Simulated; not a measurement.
The radium ion Ra2+ inside a hard spherical wall (all orbitals vanish at R), configuration held at [Rn] and not refilled when levels cross. Method: scalar-relativistic Kohn-Sham, PBEsol, spin-polarised, spherical densities, point nucleus; computed with a radial shooting solver on a logarithmic mesh with Libxc functionals. Eigenvalues in eV for spin up, with the zero of energy where the potential of the charges vanishes at infinity; a dash marks a level that is unbound or too diffuse for the functional's potential to be trusted. A positive occupied level is held by the wall or, in an anion where self-interaction has pushed it up, behind a barrier. The pressure on the wall is -dE/dV.

R (bohr),E (hartree),kinetic (hartree),e(5p),e(5d),e(6s),e(6p),"e(7s, empty)","e(6d, empty)",pressure (GPa)
free,-24967.4344,28886.414,-171.99,-81.587,-47.327,-28.700,-12.470,-11.616,0
20,-24967.4344,28886.414,-171.99,-81.587,-47.327,-28.700,-12.470,-11.616,< 0.0001
15,-24967.4344,28886.414,-171.99,-81.587,-47.327,-28.700,-12.470,-11.616,< 0.0001
12,-24967.4344,28886.414,-171.99,-81.587,-47.327,-28.700,-12.470,-11.616,< 0.0001
8,-24967.4344,28886.414,-171.99,-81.586,-47.327,-28.700,-12.361,-11.579,0.00118
7,-24967.4342,28886.417,-171.98,-81.579,-47.321,-28.694,-12.082,-11.478,0.0188
6,-24967.4326,28886.439,-171.93,-81.524,-47.274,-28.647,-11.162,-11.123,0.286
5,-24967.4151,28886.618,-171.53,-81.140,-46.962,-28.313,-8.182,-9.871,4.14
3,-24965.7681,28896.186,-160.03,-70.283,-37.121,-15.362,41.791,14.158,965
2.5,-24962.2168,28912.772,-147.51,-58.628,-22.921,4.078,99.566,44.034,4590
2,-24949.4296,28965.654,-120.25,-31.997,19.902,60.318,239.04,120.19,27700

Run times: 11 timed runs behind this took 0.41 to 0.49 s of wall time each (median 0.46 s), on one thread (processor not recorded).
